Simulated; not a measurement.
Relaxation of CH8OSi2 (intended: SMILES OC[SiH2][SiH3]; all coordinates scaled by 1.40). Method: PBE0/def2-TZVP, restricted.

Input:
```yaml
crystal:
  periodic: [false, false, false]
  atoms:
    - { symbol: O, position_ang: [-3.5748, 0.4558, 0.4513] }
    - { symbol: C, position_ang: [-1.673, 0.75, 0.8229] }
    - { symbol: Si, position_ang: [-0.2071, -0.8026, -0.6954] }
    - { symbol: Si, position_ang: [2.8129, -0.3356, -0.0385] }
    - { symbol: H, position_ang: [-3.8518, 1.1149, -0.7407] }
    - { symbol: H, position_ang: [-1.2863, 2.2398, 0.5826] }
    - { symbol: H, position_ang: [-1.388, 0.4004, 2.3091] }
    - { symbol: H, position_ang: [-0.5554, -0.3552, -2.6742] }
    - { symbol: H, position_ang: [-0.6914, -2.7707, -0.3363] }
    - { symbol: H, position_ang: [3.1551, -0.7789, 1.9424] }
    - { symbol: H, position_ang: [3.9697, -1.5528, -1.2291] }
    - { symbol: H, position_ang: [3.2901, 1.6349, -0.3942] }
basis:
  gaussian: { orbitals: def2-TZVP }
hamiltonian:
  xc: pbe0
magnetization:
  spin_polarized: false
relax:
  f_tol: 0.004
  max_steps: 150
  escape_saddle: false
```

Output:

```
[...]
mean field -18960.47846012 eV, -696.7847315354 hartree, gradient 1.0e-5 eV, S^2 0.000000; 0 other end points of the search recorded, 0 dependent functions left out
the calculation of the forces begins
reference -18960.47849748 eV, -696.7847329086 hartree; 25, 25 occupied and 159, 159 virtual orbitals, 1219 factors
relax step   8: F+E_penalty+E_count = -18960.47846012 eV  Δ(F+E_penalty+E_count) = -2.994e-1 eV  max|allowed force component| = 3.711e-1 eV/Å  Δτ_max = 0.2000 Å  (30 SCF iters, accepted)
these checks for a lower state are left out or cut short: starts, cluster_reference, orbital_swaps, neighbouring_geometries, increment
integrals: 0.10 GiB planned
1219 factors; their error is unknown
mean field: 0.87 GiB planned
mean field -18960.59933375 eV, -696.7891735594 hartree, gradient 1.4e-5 eV, S^2 0.000000; 0 other end points of the search recorded, 0 dependent functions left out
the calculation of the forces begins
reference -18960.59937053 eV, -696.7891749112 hartree; 25, 25 occupied and 159, 159 virtual orbitals, 1219 factors
relax step   9: F+E_penalty+E_count = -18960.59933375 eV  Δ(F+E_penalty+E_count) = -1.209e-1 eV  max|allowed force component| = 3.931e-1 eV/Å  Δτ_max = 0.2000 Å  (30 SCF iters, accepted)
these checks for a lower state are left out or cut short: starts, cluster_reference, orbital_swaps, neighbouring_geometries, increment
integrals: 0.10 GiB planned
1219 factors; their error is unknown
mean field: 0.87 GiB planned
mean field -18960.62225391 eV, -696.7900158600 hartree, gradient 1.8e-5 eV, S^2 0.000000; 0 other end points of the search recorded, 0 dependent functions left out
the calculation of the forces begins
reference -18960.62229046 eV, -696.7900172031 hartree; 25, 25 occupied and 159, 159 virtual orbitals, 1219 factors
relax step  10: F+E_penalty+E_count = -18960.62225391 eV  Δ(F+E_penalty+E_count) = -2.292e-2 eV  max|allowed force component| = 2.436e-1 eV/Å  Δτ_max = 0.1082 Å  (28 SCF iters, accepted)
these checks for a lower state are left out or cut short: starts, cluster_reference, orbital_swaps, neighbouring_geometries, increment
integrals: 0.10 GiB planned
1219 factors; their error is unknown
mean field: 0.87 GiB planned
mean field -18960.62454207 eV, -696.7900999481 hartree, gradient 1.5e-5 eV, S^2 0.000000; 0 other end points of the search recorded, 0 dependent functions left out
the calculation of the forces begins
reference -18960.62457865 eV, -696.7901012923 hartree; 25, 25 occupied and 159, 159 virtual orbitals, 1219 factors
relax step  11: F+E_penalty+E_count = -18960.62454207 eV  Δ(F+E_penalty+E_count) = -2.288e-3 eV  max|allowed force component| = 2.426e-1 eV/Å  Δτ_max = 0.0337 Å  (31 SCF iters, accepted)
these checks for a lower state are left out or cut short: starts, cluster_reference, orbital_swaps, neighbouring_geometries, increment
integrals: 0.10 GiB planned
1219 factors; their error is unknown
mean field: 0.87 GiB planned
mean field evaluation 96: about -18960.6251 eV, gradient 3.4e-1 eV
mean field -18960.62517932 eV, -696.7901233666 hartree, gradient 1.5e-5 eV, S^2 0.000000; 0 other end points of the search recorded, 0 dependent functions left out
the calculation of the forces begins
reference -18960.62521589 eV, -696.7901247104 hartree; 25, 25 occupied and 159, 159 virtual orbitals, 1219 factors
relax step  12: F+E_penalty+E_count = -18960.62517932 eV  Δ(F+E_penalty+E_count) = -6.372e-4 eV  max|allowed force component| = 9.640e-2 eV/Å  Δτ_max = 0.0364 Å  (31 SCF iters, accepted)
these checks for a lower state are left out or cut short: starts, cluster_reference, orbital_swaps, neighbouring_geometries, increment
integrals: 0.10 GiB planned
1219 factors; their error is unknown
mean field: 0.87 GiB planned
mean field -18960.62614477 eV, -696.7901588463 hartree, gradient 1.5e-5 eV, S^2 0.000000; 0 other end points of the search recorded, 0 dependent functions left out
the calculation of the forces begins
reference -18960.62618131 eV, -696.7901601892 hartree; 25, 25 occupied and 159, 159 virtual orbitals, 1219 factors
relax step  13: F+E_penalty+E_count = -18960.62614477 eV  Δ(F+E_penalty+E_count) = -9.655e-4 eV  max|allowed force component| = 3.483e-2 eV/Å  Δτ_max = 0.0271 Å  (31 SCF iters, accepted)
these checks for a lower state are left out or cut short: starts, cluster_reference, orbital_swaps, neighbouring_geometries, increment
integrals: 0.10 GiB planned
1219 factors; their error is unknown
mean field: 0.87 GiB planned
mean field -18960.62624703 eV, -696.7901626043 hartree, gradient 1.5e-5 eV, S^2 0.000000; 0 other end points of the search recorded, 0 dependent functions left out
the calculation of the forces begins
reference -18960.62628357 eV, -696.7901639471 hartree; 25, 25 occupied and 159, 159 virtual orbitals, 1219 factors
relax step  14: F+E_penalty+E_count = -18960.62624703 eV  Δ(F+E_penalty+E_count) = -1.023e-4 eV  max|allowed force component| = 5.689e-3 eV/Å  Δτ_max = 0.0040 Å  (32 SCF iters, accepted)
these checks for a lower state are left out or cut short: starts, cluster_reference, orbital_swaps, neighbouring_geometries, increment
integrals: 0.10 GiB planned
1219 factors; their error is unknown
mean field: 0.87 GiB planned
mean field -18960.62626156 eV, -696.7901631383 hartree, gradient 1.5e-5 eV, S^2 0.000000; 0 other end points of the search recorded, 0 dependent functions left out
the calculation of the forces begins
reference -18960.62629810 eV, -696.7901644811 hartree; 25, 25 occupied and 159, 159 virtual orbitals, 1219 factors
relax step  15: F+E_penalty+E_count = -18960.62626156 eV  Δ(F+E_penalty+E_count) = -1.453e-5 eV  max|allowed force component| = 1.197e-3 eV/Å  Δτ_max = 0.0032 Å  (31 SCF iters, accepted)
these checks for a lower state are left out or cut short: starts, cluster_reference, orbital_swaps, neighbouring_geometries, increment
integrals: 0.10 GiB planned
1219 factors; their error is unknown
mean field: 0.87 GiB planned
mean field evaluation 128: about -18960.6263 eV, gradient 1.5e-5 eV
mean field -18960.62626726 eV, -696.7901633479 hartree, gradient 1.5e-5 eV, S^2 0.000000; 0 other end points of the search recorded, 0 dependent functions left out
the calculation of the forces begins
reference -18960.62630379 eV, -696.7901646903 hartree; 25, 25 occupied and 159, 159 virtual orbitals, 1219 factors
relax step  16: F+E_penalty+E_count = -18960.62626726 eV  Δ(F+E_penalty+E_count) = -5.702e-6 eV  max|allowed force component| = 3.376e-3 eV/Å  Δτ_max = 0.0051 Å  (32 SCF iters, accepted)
these checks for a lower state are left out or cut short: starts, cluster_reference, orbital_swaps, neighbouring_geometries, increment
integrals: 0.10 GiB planned
1219 factors; their error is unknown
mean field: 0.87 GiB planned
mean field -18960.62626831 eV, -696.7901633862 hartree, gradient 1.5e-5 eV, S^2 0.000000; 0 other end points of the search recorded, 0 dependent functions left out
the calculation of the forces begins
reference -18960.62630483 eV, -696.7901647286 hartree; 25, 25 occupied and 159, 159 virtual orbitals, 1219 factors
relax step  17: F+E_penalty+E_count = -18960.62626831 eV  Δ(F+E_penalty+E_count) = -1.042e-6 eV  max|allowed force component| = 1.926e-3 eV/Å  Δτ_max = 0.0012 Å  (22 SCF iters, accepted)
integrals: 0.10 GiB planned
1219 factors; their error is unknown
mean field: 0.87 GiB planned
mean field -18960.62626831 eV, -696.7901633862 hartree, gradient 1.4e-5 eV, S^2 0.000000; 1 other end points of the search recorded, 0 dependent functions left out
the calculation of the forces begins
reference -18960.62630483 eV, -696.7901647286 hartree; 25, 25 occupied and 159, 159 virtual orbitals, 1219 factors
Total energy: -18960.62630483 eV, -696.7901647286 hartree
Atom 0 at    -2.649383     0.443139     0.307159 Å, force    -0.001891    -0.000215    -0.000768 eV/Å
Atom 1 at    -1.267216     0.570000     0.607630 Å, force     0.001926    -0.000030     0.000044 eV/Å
Atom 2 at    -0.175561    -0.558476    -0.462171 Å, force    -0.000205    -0.000163     0.000905 eV/Å
Atom 3 at     2.110762    -0.250935    -0.042578 Å, force     0.000435     0.001762    -0.000672 eV/Å
Atom 4 at    -2.781336     0.656651    -0.619972 Å, force     0.000816     0.000028     0.000802 eV/Å
Atom 5 at    -0.931036     1.613822     0.529837 Å, force    -0.000276    -0.001022     0.000114 eV/Å
Atom 6 at    -1.155366     0.288897     1.658265 Å, force     0.000113     0.000389    -0.001198 eV/Å
Atom 7 at    -0.458935    -0.236732    -1.893277 Å, force     0.000386     0.000190     0.000618 eV/Å
Atom 8 at    -0.547703    -1.982236    -0.238423 Å, force    -0.000690    -0.000230     0.000351 eV/Å
Atom 9 at     2.429025    -0.567112     1.376802 Å, force    -0.000845    -0.000160    -0.000705 eV/Å
Atom 10 at     2.923433    -1.137885    -0.917901 Å, force    -0.000261    -0.000116     0.000062 eV/Å
Atom 11 at     2.503315     1.160867    -0.305471 Å, force     0.000491    -0.000432     0.000446 eV/Å
Dipole moment:     0.127640     0.140896    -0.145045 e Å
```

Vibrations at the relaxed geometry, end of the output:

```
Atom 4 at    -2.781336     0.656651    -0.619972 Å, force     0.000816     0.000027     0.000803 eV/Å
Atom 5 at    -0.931036     1.613822     0.529837 Å, force    -0.000276    -0.001020     0.000112 eV/Å
Atom 6 at    -1.155366     0.288897     1.658265 Å, force     0.000112     0.000388    -0.001200 eV/Å
Atom 7 at    -0.458935    -0.236732    -1.893277 Å, force     0.000383     0.000194     0.000621 eV/Å
Atom 8 at    -0.547703    -1.982236    -0.238423 Å, force    -0.000692    -0.000226     0.000351 eV/Å
Atom 9 at     2.429025    -0.567112     1.376802 Å, force    -0.000846    -0.000158    -0.000702 eV/Å
Atom 10 at     2.923433    -1.137885    -0.917901 Å, force    -0.000263    -0.000117     0.000063 eV/Å
Atom 11 at     2.503315     1.160867    -0.305471 Å, force     0.000493    -0.000430     0.000448 eV/Å
Dipole moment:     0.127641     0.140897    -0.145044 e Å
Vibrations: 78.26 91.07 101.33 258.93 287.36 356.41 418.81 496.12 502.25 651.92 695.97 773.71 852.89 879.08 929.20 937.68 943.75 1066.04 1162.20 1291.08 1380.97 1463.35 2185.54 2211.39 2214.63 2223.03 2225.48 3003.52 3095.13 3860.35 cm⁻¹, zero-point energy 2.271232 eV
```

Outcome: the intended bonds are there; minimum. Bonds are judged by distance (1.2 times the sum of covalent radii, 1.32 for bridging hydrogen, 1.5 where pieces are held stiffly; atoms across a flat four-ring of two O, N, S or halogen bridges, and doubly bridged s-block atoms, are not joined).
